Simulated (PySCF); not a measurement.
Isomers of C4H11NSSi2, mass 161.015 u with the commonest isotopes. Level of theory: PBE0/pcSseg-1 in PySCF (dipole) on a GFN2-xTB geometry, gas phase. One conformer each, none proved a minimum here; rigid rotors.

Problem. Order these by dipole moment, largest first.
A. `[CH3:1][S:2][C:3]1=[CH:4][Si@@H:5]([NH2:6])[Si@@H:7]1[CH3:8]` with C1–S2–C3–C4 179°, C4–Si5–N6–H -87° and 50°
B. `[H]/[N:5]=[CH:4]/[C:3]([S:2][CH3:1])=[CH:6]/[SiH2:7][SiH3:8]` with C1–S2–C3–C4 -73°, S2–C3–C4–N5 174°, C3–C6–Si7–Si8 76°
C. `[CH:1]#[C:2][Si@@H:3]([CH2:4][CH3:5])[S:6][SiH2:7][NH2:8]` with C2–Si3–C4–C5 -60°, C2–Si3–S6–Si7 59°, Si3–S6–Si7–N8 62°, S6–Si7–N8–H -177° and 44°

Solution. B (2.16 D), C (1.78 D), A (1.16 D).

Problem. Order these by out-of-plane moment Σ m c² = (Ia + Ib − Ic)/2, smallest first.
A. `[H]/[N:5]=[CH:4]/[C:3]([S:2][CH3:1])=[CH:6]/[SiH2:7][SiH3:8]` with C1–S2–C3–C4 -73°, S2–C3–C4–N5 174°, C3–C6–Si7–Si8 76°
B. `[CH3:1][S:2][C:3]1=[CH:4][Si@@H:5]([NH2:6])[Si@@H:7]1[CH3:8]` with C1–S2–C3–C4 179°, C4–Si5–N6–H -87° and 50°
C. `[CH:1]#[C:2][Si@@H:3]([CH2:4][CH3:5])[S:6][SiH2:7][NH2:8]` with C2–Si3–C4–C5 -60°, C2–Si3–S6–Si7 59°, Si3–S6–Si7–N8 62°, S6–Si7–N8–H -177° and 44°

Solution. B (45.72 u·Å²), C (79.22 u·Å²), A (88.57 u·Å²).

Problem. Order these by rotational constant B, smallest first.
A. `[CH3:1][S:2][C:3]1=[CH:4][Si@@H:5]([NH2:6])[Si@@H:7]1[CH3:8]` with C1–S2–C3–C4 179°, C4–Si5–N6–H -87° and 50°
B. `[CH:1]#[C:2][Si@@H:3]([CH2:4][CH3:5])[S:6][SiH2:7][NH2:8]` with C2–Si3–C4–C5 -60°, C2–Si3–S6–Si7 59°, Si3–S6–Si7–N8 62°, S6–Si7–N8–H -177° and 44°
C. `[H]/[N:5]=[CH:4]/[C:3]([S:2][CH3:1])=[CH:6]/[SiH2:7][SiH3:8]` with C1–S2–C3–C4 -73°, S2–C3–C4–N5 174°, C3–C6–Si7–Si8 76°

Solution. B (685.6 MHz), C (701.9 MHz), A (778.0 MHz).

```
                      SMILES  point group  Ia (u·Å²)  Ib (u·Å²)  Ic (u·Å²)      κ  μa (D)  μb (D)  μc (D)
   CSC1=C[Si@@H](N)[Si@@H]1C           C1     272.13     649.62     830.31  -0.73    0.16    0.77    0.85
      C#C[Si@@H](CC)S[SiH2]N           C1     281.34     737.17     860.08  -0.84    0.56    0.76    1.51
[H]/N=C/C(=C/[SiH2][SiH3])SC           C1     321.90     720.05     864.82  -0.76    1.92    0.99    0.10
```

Timing: 3 timed runs behind this (PBE0/pcSseg-1 NMR shielding; inputs of 19 atoms) took 60 s to 2.7 min of wall time each, on one thread of Arm Neoverse N1 or Intel Xeon at 2.5 GHz. The hosts were shared, so the times are rough.
